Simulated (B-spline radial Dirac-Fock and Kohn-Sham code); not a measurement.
# Magnetic form factor of the 3d shell of Pa⁶⁵⁺

System: protactinium as Pa⁶⁵⁺, configuration [Ar] 3d8.

The run's input, task.json:

```json
{"items": [{
  "Z": 91,
  "q": 65,
  "cfg": [[1, 0, 2], [2, 0, 2], [2, 1, 6], [3, 0, 2], [3, 1, 6], [3, 2, 8]],
  "A": 231,
  "rrms": 5.6995,
  "do": ["scatter"],
  "s": [0.0, 0.04, 0.05, 0.06, 0.07, 0.09, 0.11, 0.13, 0.17, 0.2, 0.25, 0.31, 0.38, 0.46, 0.57, 0.7, 0.86, 1.06, 1.3, 1.6, 1.97, 2.42, 2.98],
  "pz": [0, 0.1, 0.15, 0.21, 0.31, 0.46, 0.67, 0.97, 1.4, 2.1, 3.0, 4.4, 6.5, 9.5, 14.0, 20.0, 30.0, 43.0, 63.0, 92.0, 130.0],
  "hv_scatter": [1000, 5000, 8047.8, 10000, 17479.3, 20000, 200000, 500000]
}]}
```

Launch: `python xray_run.py task.json out`

The computed values come from a radial atomic solver: Dirac-Fock densities. ⟨j_K⟩ is the integral of the 3d radial density with the spherical Bessel function j_K(4πsr), s = sin θ/λ.

```tsv
s (Å⁻¹)	⟨j0⟩	⟨j2⟩	⟨j4⟩
0	1.0000	0.0000	0.0000
0.04	0.9998	0.0001	0.0000
0.05	0.9996	0.0002	0.0000
0.06	0.9994	0.0002	0.0000
0.07	0.9993	0.0003	0.0000
0.09	0.9988	0.0005	0.0000
0.11	0.9982	0.0007	0.0000
0.13	0.9974	0.0010	0.0000
0.17	0.9956	0.0018	0.0000
0.2	0.9939	0.0024	0.0000
0.25	0.9905	0.0038	0.0000
0.31	0.9854	0.0058	0.0000
0.38	0.9782	0.0087	0.0000
0.46	0.9681	0.0127	0.0001
0.57	0.9515	0.0192	0.0002
0.7	0.9278	0.0284	0.0003
0.86	0.8931	0.0417	0.0008
1.06	0.8421	0.0608	0.0017
1.3	0.7723	0.0861	0.0036
1.6	0.6760	0.1189	0.0076
```

Radial moments of the shell: ⟨r²⟩ = 0.02076, ⟨r⁴⟩ = 0.0007264, ⟨r⁶⟩ = 3.846e-05 in powers of bohr.
